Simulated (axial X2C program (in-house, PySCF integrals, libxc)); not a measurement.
**Spin–orbit effects down a group: molecules with Na (ions), HF**

Computed with an axial X2C code built on PySCF integrals, spin-free (one-electron X2C) or two-component (2c: spin–orbit coupling with atomic mean-field Coulomb and Gaunt terms, which also bring small scalar terms), in Dyall basis sets with cores contracted in-house; open shells are unrestricted.

Basis sets: Cs dyall-cv3z, Fr dyall-cv3z, H dyall-v3z, K dyall-cv3z, Li dyall-cv3z, Na dyall-cv3z, Rb dyall-cv3z.

```
molecule   spin-free state  Re (Å)  ωe (cm⁻¹)  De (eV)  2c state  Re 2c (Å)  ωe 2c (cm⁻¹)  De 2c (eV)
    NaH⁺  M_S = 1/2, Λ = 0   2.649      285.4     0.06   Ω = 1/2      2.649         285.3        0.06
   LiNa⁺  M_S = 1/2, Λ = 0   3.440      186.4     0.93   Ω = 1/2      3.440         186.4        0.93
    NaK⁺  M_S = 1/2, Λ = 0   4.263       85.3     0.51   Ω = 1/2      4.263          85.3        0.51
   NaRb⁺  M_S = 1/2, Λ = 0   4.469       70.7     0.41   Ω = 1/2      4.469          70.7        0.41
   NaCs⁺  M_S = 1/2, Λ = 0   4.753       60.8     0.32   Ω = 1/2      4.752          60.9        0.32
   NaFr⁺  M_S = 1/2, Λ = 0   4.793       58.5     0.31   Ω = 1/2      4.778          58.9        0.32
```

Fragments in 2c: Na+ + H, Na+ + Li, K+ + Na, Rb+ + Na, Cs+ + Na, Fr+ + Na. Each entry is the lowest single determinant of a limited PBE0 search at one distance. De goes to single-determinant-based atoms at the same level (for ions the charge split of lowest energy) and is withheld (n/a) where an atom does not fit its ground term or J level. Main or longest-lived isotopes.

Timing: 12 timed runs behind this (inputs of 2 atoms) took 0.39 to 13 s of wall time each (median 2.3 s), on one thread of various Arm Neoverse and Intel Xeon processors. The hosts were shared, so the times are rough.
